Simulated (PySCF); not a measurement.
Geometry:
```csv
atom,x (Å),y (Å),z (Å)
Zr1,-1.423,0.021,-1.141
O2,-1.209,-0.041,1.180
C3,-1.334,-1.259,1.937
C4,-1.387,-0.805,3.381
C5,-2.132,0.520,3.262
C6,-1.544,1.102,1.991
H7,-0.487,-1.907,1.683
H8,-2.263,-1.768,1.631
H9,-1.889,-1.536,4.030
H10,-0.370,-0.643,3.774
H11,-3.212,0.340,3.134
H12,-1.997,1.183,4.128
H13,-2.233,1.743,1.426
H14,-0.618,1.670,2.178
F15,-1.494,0.036,-3.064
O16,0.883,0.049,-1.462
C17,1.641,1.253,-1.678
C18,3.037,0.768,-2.011
C19,2.744,-0.520,-2.772
C20,1.577,-1.097,-1.991
H21,1.567,1.869,-0.773
H22,1.187,1.810,-2.514
H23,3.608,1.504,-2.594
H24,3.601,0.553,-1.089
H25,2.435,-0.291,-3.804
H26,3.598,-1.211,-2.819
H27,0.876,-1.681,-2.600
H28,1.903,-1.720,-1.143
F29,-3.307,0.016,-0.745
F30,-0.971,1.873,-0.728
F31,-0.946,-1.841,-0.813
```

Geometry: PBE0-D3(BJ)/def2-SVP; GIAO shifts from PySCF 2.14.0 with density-fitted response routines, gas phase, scalar relativity only through the core potential, averaged over equivalent atoms.

At PBE0/pcSseg-1 (def2-TZVP on Zr) (358 basis functions):
| atoms | δ (ppm) |
| --- | --- |
| O2/O16 | 73.3 |
| C3/C6/C17/C20 | 72.7 |
| C4/C5/C18/C19 | 28.2 |
| H7/H8/H13/H14/H21/H22/H27/H28 | 4.08 |
| H9/H10/H11/H12/H23/H24/H25/H26 | 1.80 |
| F15/F29 | 125.3 |
| F30/F31 | 97.5 |

Referencing at the same level of theory: ¹⁷O (334.56 ppm) against H2O; ¹³C (184.41 ppm) and ¹H (31.27 ppm) against TMS; ¹⁹F (177.25 ppm) against CFCl3.

Task: Estimate the result of repeating the calculation with KT2/pcSseg-1 (def2-TZVP on Zr).

Result: 
| atoms | δ at KT2/pcSseg-1 (def2-TZVP on Zr) | change |
| --- | --- | --- |
| O2/O16 | 86.4 | +13.1 |
| C3/C6/C17/C20 | 73.1 | +0.4 |
| C4/C5/C18/C19 | 29.2 | +1.0 |
| H7/H8/H13/H14/H21/H22/H27/H28 | 4.19 | +0.11 |
| H9/H10/H11/H12/H23/H24/H25/H26 | 1.84 | +0.04 |
| F15/F29 | 126.9 | +1.6 |
| F30/F31 | 100.4 | +2.9 |

Shifts are taken against calculated references (same method and geometry level): ¹⁷O (330.66 ppm) vs H2O; TMS for ¹³C (183.22 ppm), ¹H (31.18 ppm); ¹⁹F (138.57 ppm) vs CFCl3.

The largest change is at O2/O16 (oxygen bonded to 2 C, Zr). Cost: 358 basis functions.

Zr is described by an effective core potential, so it has no shielding of its own here; spin–orbit effects on the atoms bonded to it, which can be large, are absent, and the values of these neighbours are rough. Unscaled 19F shifts against computed CFCl3 carry errors that often reach 10 to 50 ppm. Experimental scales use liquid or dissolved standards, which lie at an offset from isolated H2O (liquid H2O: subtract about 36 ppm).

Wall-clock times with 31 atoms in the input: KT2/pcSseg-1 Zr:def2-TZVP NMR shielding, 72 s; PBE0/pcSseg-1 Zr:def2-TZVP NMR shielding, 74 s. They ran on 2 threads of AMD EPYC 9R45. The times give a sense of scale, and aren't a controlled comparison. The hosts were shared with other jobs.
